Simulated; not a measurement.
Reactions of `O[Si](Cl)(Cl)O[SiH3]`.

Program: an electronic-structure code. Geometries: PBE0-D4/def2-TZVP. ΔE: electronic, gas phase. CBS: MP2 limit from def2 TZ/QZ plus the TZ coupled-cluster correction, frozen cores. This one scheme is used for every species. DFT in def2-TZVPP. B3LYP here is the variant with VWN-RPA as its local correlation; programs differ in this. For Ge outer-core shells are correlated without core-valence functions, which leaves a few kJ/mol of doubt a bond. Scalar relativity is left out up to krypton. Each species was taken in one conformer, which may not be the lowest.

```csv
reaction,ωB97X-V (eV),CCSD/CBS(def2) (eV),B3LYP-D4 (eV)
`O[Si](Cl)(Cl)O[SiH3]` + HCl → `[SiH3]O[Si](Cl)(Cl)Cl` + H₂O,0.19,0.18,0.19
`O[Si](Cl)(Cl)O[SiH3]` + H₂ → `O[SiH](Cl)Cl` + `O[SiH3]`,1.11,1.13,1.17
`O[Si](Cl)(Cl)O[SiH3]` + CH₃OH → `CO[Si](O)(Cl)Cl` + `O[SiH3]`,0.14,0.18,0.17
`O[Si](Cl)(Cl)O[SiH3]` + `S[SiH2]S` → `[SiH3]S[SiH2]S` + `O[Si](O)(Cl)Cl`,0.44,0.48,0.48
`O[Si](Cl)(Cl)O[SiH3]` → Cl₂ + `O[Si]O[SiH3]`,5.49,5.46,5.23
`O[Si](Cl)(Cl)O[SiH3]` + `O[SiH](S)Cl` → `[SiH3]O[SiH](S)Cl` + `O[Si](O)(Cl)Cl`,0.03,0.04,0.04
`O[Si](Cl)(Cl)O[SiH3]` + `N[CH2][GeH3]` → `[SiH3]N[CH2][GeH3]` + `O[Si](O)(Cl)Cl`,0.62,0.65,0.64
`O[Si](Cl)(Cl)O[SiH3]` + H–F → `O[Si](F)(Cl)O[SiH3]` + HCl,-0.53,-0.53,-0.52
`O[Si](Cl)(Cl)O[SiH3]` + HCl → `O[Si](Cl)(Cl)Cl` + `O[SiH3]`,0.38,0.44,0.43
`O[Si](Cl)(Cl)O[SiH3]` + H–F → `O[Si](F)(Cl)Cl` + `O[SiH3]`,-0.17,-0.11,-0.12
```

(1) Give the CCSD(T)/CBS values in the same order. (Best estimate.)

Largest T1 diagnostic: 0.014, for `O[Si]O[SiH3]`.

Results:

(1) The calculation gave: 0.16, 1.15, 0.16, 0.43, 5.43, 0.04, 0.63, -0.50, 0.41, -0.10 eV.

Wall times of runs on species here (2 to 13 atoms): PBE0-D4/def2-TZVPP single point (22 runs), 0.05 to 8.5 s each on 2 to 4 threads, plus one NVIDIA H100 GPU for 4 of the runs; PBE0-D4/def2-TZVP vibrational analysis (15 runs), 0.15 s to 2.7 min each on 2 to 4 threads. They ran on various AMD EPYC, Arm Neoverse and Intel Xeon processors (where recorded). Some hosts and some GPUs were shared with other jobs. The program was a development build.
